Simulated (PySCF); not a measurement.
NMR parameters of [Sn(CN)6]2-

[Sn(CN)6]2-, [C6N6Sn]2-, point group Oh.

Cartesian coordinates in Å; atom numbers follow the order of the lines, from 1:
```xyz
13

Sn    0.0034   -0.0033    0.0027
C    -0.0198   -0.0162    2.2447
N    -0.0318   -0.0232    3.4090
C     0.0256    0.0077   -2.2398
N     0.0321    0.0127   -3.4041
C     2.2457    0.0013    0.0251
N     3.4099    0.0005    0.0360
C    -2.2391   -0.0075   -0.0171
N    -3.4033   -0.0106   -0.0244
C    -0.0002    2.2392    0.0087
N    -0.0004    3.4035    0.0116
C     0.0048   -2.2460   -0.0110
N     0.0036   -3.4103   -0.0191
```

Total charge -2.

GIAO calculations in PySCF 2.14 on the PBE0-D3(BJ)/def2-SVP structure: isolated species, scalar relativity only through the core potential, equivalent atoms averaged; basis pcSseg-1 (def2-TZVP on Sn).

Q: Give the isotropic shieldings (ppm) with B3LYP, PBE0.

A: 
```tsv
atoms	environment	B3LYP	PBE0
N3/N5/N7/N9/N11/N13	nitrogen bonded to C	-45.1	-43.5
C2/C4/C6/C8/C10/C12	carbon bonded to N, Sn	35.4	39.4
HOMO–LUMO gap (eV)	–	7.27	7.84
```

Q: And the chemical shifts, against references computed in the same way?

A: 
```json
{"atoms": "N3/N5/N7/N9/N11/N13", "nucleus, reference": "¹⁵N, NH3", "B3LYP": "308.7", "PBE0": "309.2"}
{"atoms": "C2/C4/C6/C8/C10/C12", "nucleus, reference": "¹³C, TMS", "B3LYP": "143.8", "PBE0": "145.0"}
```

Q: Which part of the shielding of N3/N5/N7/N9/N11/N13 depends on the functional?

A: Diamagnetic: B3LYP 345, PBE0 343 ppm; paramagnetic: B3LYP -390, PBE0 -387 ppm.

The ion is multiply charged and has no counter-ions or solvent here.

Sn is described by an effective core potential, so it has no shielding of its own here; spin–orbit effects on the atoms bonded to it, which can be large, are absent, and the values of these neighbours are rough. Experimental scales use liquid or dissolved standards, which lie at an offset from isolated NH3 (liquid NH3: subtract about 20 ppm). Unscaled 15N shifts of sp2 nitrogen come out 20 to 40 ppm too high even then.

Wall times with 13 atoms in the input: B3LYP/pcSseg-1 Sn:def2-TZVP NMR shielding, 54 s; PBE0/pcSseg-1 Sn:def2-TZVP NMR shielding, 69 s. They ran on one thread of Arm Neoverse V2. The times give a sense of scale, and aren't a controlled comparison. The hosts were shared with other jobs, which can slow a run.
